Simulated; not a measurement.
Consider the formal exchange of groups at the Si–O bond: `C[SiH](O)CF` + BH₃ → `B[SiH](C)CF` + H₂O.

Computed with an electronic-structure code on PBE0-D4/def2-TZVP structures; ΔE is electronic, products minus reactants. CBS: MP2 limit from def2 TZ/QZ plus the TZ coupled-cluster correction, frozen cores. This one scheme is used for every species. Functionals use def2-TZVPP. B3LYP here is the variant with VWN-RPA as its local correlation; programs differ in this. HSE06 is defined as in plane-wave codes. One conformer a species, not always the lowest.

| level | ΔE (kcal/mol) | difference from CCSD(T)/CBS |
| --- | --- | --- |
| LDA (SPW92) | 24.0 | -3.5 |
| PBE-D4 | 23.3 | -4.2 |
| revPBE-D4 | 23.3 | -4.2 |
| r2SCAN-D4 | 27.6 | 0.1 |
| B97M-V | 27.5 | 0.0 |
| PBE0-D4 | 24.9 | -2.6 |
| B3LYP-D4 | 28.3 | 0.8 |
| r2SCAN0-D4 | 28.1 | 0.6 |
| HSE06-D4 | 24.8 | -2.7 |
| BHLYP-D4 | 30.4 | 2.9 |
| CAM-B3LYP-D4 | 29.8 | 2.3 |
| ωB97M-V | 29.0 | 1.5 |
| B2PLYP | 29.6 | 2.1 |
| PBE | 23.5 | -4.0 |
| revPBE | 23.2 | -4.3 |
| BLYP | 27.6 | 0.1 |
| r2SCAN | 27.7 | 0.2 |
| PBE0 | 25.1 | -2.4 |
| B3LYP | 28.7 | 1.2 |
| r2SCANh | 27.9 | 0.4 |
| r2SCAN0 | 28.2 | 0.7 |
| HSE06 | 25.1 | -2.4 |
| BHLYP | 30.9 | 3.4 |
| LC-ωPBE | 26.9 | -0.6 |
| RPA@PBE/def2-TZVPP | 28.0 | 0.5 |
| HF/def2-SVP | 30.2 | 2.7 |
| MP2/def2-SVP | 27.8 | 0.3 |
| CCSD/def2-SVP | 26.1 | -1.4 |
| CCSD(T)/def2-SVP | 25.7 | -1.8 |
| HF/def2-TZVPP | 33.4 | 5.9 |
| MP2/def2-TZVPP | 29.8 | 2.3 |
| SCS-MP2/def2-TZVPP | 30.4 | 2.9 |
| CCSD/def2-TZVPP | 28.5 | 1.0 |
| CCSD(T)/def2-TZVPP | 27.9 | 0.4 |
| HF/def2-QZVPP | 33.6 | 6.1 |
| MP2/def2-QZVPP | 29.6 | 2.1 |
| SCS-MP2/def2-QZVPP | 30.2 | 2.7 |
| HF/CBS(def2) | 33.6 | 6.1 |
| MP2/CBS(def2) | 29.4 | 1.9 |
| CCSD/CBS(def2) | 28.1 | 0.6 |
| CCSD(T)/CBS | 27.5 | 0 |

Largest T1 diagnostic among the species: 0.011.

In def2-TZVPP, CCSD(T) changes the Hartree–Fock value by −5.5 kcal/mol (the triples alone add −0.6 kcal/mol) and MP2 changes it by −3.6 kcal/mol. From BLYP to BHLYP (50 % exact exchange), in def2-TZVPP and without D4, ΔE moves by +3.3 kcal/mol. Leaving LDA and LC-ωPBE aside and taking each functional with its dispersion term where it has one, the values spread over 7.1 kcal/mol, from PBE-D4 to BHLYP-D4.

CCSD(T)/CBS has its own doubt, a few kJ/mol and more with outer-core shells, so smaller differences from it don't rank the levels.

Wall-clock times of runs on species here (3 to 13 atoms): HSE06-D4/def2-TZVPP single point, 0.45 s on 2 threads; BHLYP-D4/def2-TZVPP single point (4 runs), 0.25 to 3.7 s each on 2 to 4 threads; r2SCAN0-D4/def2-TZVPP single point (4 runs), 0.4 to 6.5 s each on 2 to 4 threads; CCSD(T)/def2-QZVPP single point (2 runs), 1.4 to 4.6 s each on 2 threads; PBE0-D4/def2-TZVP relaxation (4 runs), 0.8 to 51 s each on 2 to 4 threads; PBE0-D4/def2-TZVP vibrational analysis (4 runs), 0.8 s to 3.7 min each on 2 to 4 threads. They ran on Arm Neoverse V1 or Intel Xeon Platinum 8259CL (where recorded). Some hosts were shared with other jobs. The program was a development build.
